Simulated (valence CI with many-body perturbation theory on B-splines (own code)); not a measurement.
Energy levels of Fm⁸⁶⁺

Level of theory: valence CI with perturbative core correlation (CI+MBPT): four valence electrons over a frozen Dirac-Fock core [Ne], a basis of 11 s, 11 p, 10 d, 8 f, 5 g, 2 h functions for each j, with the one-electron correlation potential Σ1, the two-electron term Σ2, the three-electron term Σ3, Breit, model QED; selected CI, second order for the rest, scaled by the run's own slope (own B-spline code, finite nucleus).

The last digits are not significant, and no measured levels were compared; by estimate large intervals hold to a few tenths of a per cent, small ones and those within an open d or f shell to about a per cent. Among the levels kept, up to 610 cm⁻¹ of a level comes from second order outside the variational space, and about a tenth of that is noise between levels of different J, which matters for small intervals.

Levels 136 to 165 of 165, with energies above the lowest level, (3s^2 3p1/2^2) J=0. "Leading %" is the weight of the configuration and term that name the level; weights of strongly mixed levels are sums over their largest components and can fall short, so below about 35 % the name and the second component can differ from the true leading terms, or belong to a minority configuration. In the jj column 3d3/2^4 stands for four electrons in 3d with j = 3/2. Lifetimes count E1, E2, E3, M1 and M2 decay at the calculated energies, and are blank where another channel may lead or the interval is too uncertain; long ones can be off by a factor of two.

```
No.  Configuration  Term  J  E (eV)  Leading %  Lifetime      g    Second component                  Leading jj
136      3s 3p2 3d    5F  5  5708.9         64   86.3 fs  1.302   36 % 3s 3p2 3d 3G    3s 3p3/2^2 3d5/2 (100 %)
137         3p3 3d   5D°  0  5712.1         47   19.4 fs            21 % 3p3 3d 3P°  3p1/2 3p3/2^2 3d3/2 (86 %)
138      3s 3p2 3d    3F  4  5714.1         50   70.9 fs  1.309   37 % 3s 3p2 3d 5D    3s 3p3/2^2 3d5/2 (100 %)
139         3p3 3d   3F°  3  5718.6         32   16.0 fs  1.034     29 % 3p3 3d 3G°  3p1/2 3p3/2^2 3d3/2 (92 %)
140         3p3 3d   3G°  4  5719.9         41   19.1 fs  1.039     32 % 3p3 3d 1G°  3p1/2 3p3/2^2 3d3/2 (82 %)
141         3p3 3d   5D°  2  5738.3         18   15.8 fs  1.169  13 % 3s 3p 3d2 5F°     3s 3p3/2 3d3/2^2 (50 %)
142      3s 3p 3d2   5D°  1  5738.5         26   14.9 fs  1.144  14 % 3s 3p 3d2 5F°     3s 3p3/2 3d3/2^2 (68 %)
143         3p3 3d   3D°  3  5747.3         13   18.8 fs  1.135  12 % 3s 3p 3d2 5F°     3s 3p3/2 3d3/2^2 (53 %)
144      3s 3p2 3d    3P  0  5748.6         69   68.3 fs          25 % 3s 3p2 3d 1S     3s 3p3/2^2 3d5/2 (98 %)
145         3p3 3d   3F°  2  5750.5         57   15.6 fs  0.793     16 % 3p3 3d 1D°  3p1/2 3p3/2^2 3d3/2 (86 %)
146      3s 3p2 3d    3P  1  5758.2         44   37.1 fs  1.471   18 % 3s 3p2 3d 3S     3s 3p3/2^2 3d5/2 (99 %)
147      3s 3p2 3d    3D  3  5759.8         41   45.6 fs  1.226   20 % 3s 3p2 3d 1F     3s 3p3/2^2 3d5/2 (99 %)
148      3s 3p 3d2   5D°  0  5760.6         64   11.7 fs         20 % 3s 3p 3d2 3P°     3s 3p3/2 3d3/2^2 (86 %)
149      3s 3p 3d2   5G°  3  5772.0         13   11.0 fs  1.050  10 % 3s 3p 3d2 5F°     3s 3p3/2 3d3/2^2 (66 %)
150      3s 3p 3d2   3F°  4  5776.7         24   12.8 fs  1.124  22 % 3s 3p 3d2 3G°     3s 3p3/2 3d3/2^2 (82 %)
151         3p3 3d   3P°  1  5778.2         16   12.9 fs  1.095     16 % 3p3 3d 3S°  3p1/2 3p3/2^2 3d3/2 (64 %)
152      3s 3p 3d2   5F°  2  5780.5         14   12.5 fs  1.174     12 % 3p3 3d 3D°     3s 3p3/2 3d3/2^2 (62 %)
153      3s 3p2 3d    3P  2  5784.0         34   52.5 fs  1.312   29 % 3s 3p2 3d 3D     3s 3p3/2^2 3d5/2 (98 %)
154      3s 3p2 3d    3D  3  5784.7         74   22.1 fs  1.284    6 % 3s 3p2 3d 3F     3s 3p3/2^2 3d5/2 (99 %)
155      3s 3p2 3d    3F  4  5791.0         60   13.4 fs  1.164   17 % 3s 3p2 3d 1G     3s 3p3/2^2 3d5/2 (99 %)
156         3p3 3d   3D°  1  5792.7         19   9.53 fs  1.070  16 % 3s 3p 3d2 5D°  3p1/2 3p3/2^2 3d3/2 (67 %)
157      3s 3p2 3d    3D  3  5804.0         50   15.7 fs  1.250   17 % 3s 3p2 3d 1F     3s 3p3/2^2 3d5/2 (99 %)
158      3s 3p2 3d    1D  2  5806.9         45   24.6 fs  1.066   29 % 3s 3p2 3d 3D     3s 3p3/2^2 3d5/2 (99 %)
159      3s 3p 3d2   3P°  2  5814.0         24   9.80 fs  1.422  14 % 3s 3p 3d2 5P°     3s 3p3/2 3d3/2^2 (69 %)
160      3s 3p2 3d    1P  1  5824.8         36   14.5 fs  1.034   29 % 3s 3p2 3d 3P     3s 3p3/2^2 3d5/2 (99 %)
161      3s 3p 3d2   3D°  1  5830.2         24   7.75 fs  0.826  10 % 3s 3p 3d2 1P°     3s 3p3/2 3d3/2^2 (76 %)
162      3s 3p 3d2   3F°  2  5830.8         35   7.35 fs  0.897  14 % 3s 3p 3d2 1D°     3s 3p3/2 3d3/2^2 (83 %)
163      3s 3p 3d2   3G°  3  5838.6         30   7.01 fs  0.982  12 % 3s 3p 3d2 1F°     3s 3p3/2 3d3/2^2 (73 %)
164      3s 3p2 3d    1D  2  5842.0         33   13.2 fs  1.112   26 % 3s 3p2 3d 3P     3s 3p3/2^2 3d5/2 (98 %)
165      3s 3p 3d2   3P°  1  5879.0         19   6.61 fs  1.052  16 % 3s 3p 3d2 1P°     3s 3p3/2 3d3/2^2 (76 %)
```

Time and hardware: the run behind this took 1.8 min of wall time on one thread of Arm Neoverse V2. The host was shared with other jobs, which can slow a run.
